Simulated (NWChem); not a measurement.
```tsv
	SMILES	formula	geometry optimised at
A	CC[O][SnH3]	C2H8OSn	PBE0/def2-SVP
B	[Sn]([NH2])[SiH3]	SnSiNH5, singlet	PBE-D3(BJ)/def2-SVP
C	[Zr]([F])([F])=[N]C	CH3F2NZr	PBE0/def2-SVP
D	C[Te]O	CH4OTe	PBE0/def2-SVP
```

**Question.** Rank by dipole moment, lowest first, as NWChem gives it at PBE/STO-3G, non-relativistic. Flexible species stand in one conformer each, which need not be the lowest.

**Answer.** A (0.97 D), D (1.73 D), B (2.04 D), C (2.85 D)
